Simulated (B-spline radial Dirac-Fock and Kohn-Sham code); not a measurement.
## Scattering functions of Bk⁷⁴⁺

System: berkelium as Bk⁷⁴⁺, [Ar] 3d5.

The computed values come from a radial finite-basis atomic code: Dirac-Fock orbitals of the configuration average with a finite nucleus. f₀ is the Fourier transform of the spherical electron density, S the Waller-Hartree incoherent function, and s = sin θ/λ. The electron scattering factor follows from the Mott-Bethe formula f_e = 0.023934 Å⁻¹·(Z − f₀)/s².

| s (Å⁻¹) | f₀ | S | f_e (Å) |
| --- | --- | --- | --- |
| 0 | 23.000 | 0.000 | – |
| 0.07 | 22.990 | 0.009 | 361.501 |
| 0.08 | 22.987 | 0.012 | 276.785 |
| 0.11 | 22.976 | 0.023 | 146.422 |
| 0.13 | 22.966 | 0.032 | 104.848 |
| 0.17 | 22.942 | 0.055 | 61.333 |
| 0.21 | 22.911 | 0.084 | 40.210 |
| 0.26 | 22.864 | 0.128 | 26.248 |
| 0.32 | 22.794 | 0.194 | 17.344 |
| 0.41 | 22.664 | 0.316 | 10.584 |
| 0.51 | 22.483 | 0.485 | 6.857 |
| 0.63 | 22.218 | 0.731 | 4.510 |
| 0.79 | 21.787 | 1.128 | 2.884 |
| 0.99 | 21.137 | 1.719 | 1.853 |
| 1.24 | 20.174 | 2.577 | 1.196 |
| 1.55 | 18.806 | 3.765 | 0.779 |
| 1.94 | 16.926 | 5.345 | 0.509 |
| 2.43 | 14.527 | 7.295 | 0.334 |
| 3.04 | 11.810 | 9.477 | 0.221 |
| 3.8 | 9.176 | 11.705 | 0.146 |
| 4.75 | 7.087 | 13.814 | 0.095 |
| 5.94 | 5.710 | 15.722 | 0.062 |
| 7.43 | 4.713 | 17.440 | 0.040 |

f₀ starts at the number of electrons, 23, and has fallen to half at s ≈ 3.13 Å⁻¹. The sum of ⟨r²⟩ over the electrons is 0.2741 bohr². For an ion f_e diverges as s goes to zero, because of the net charge.
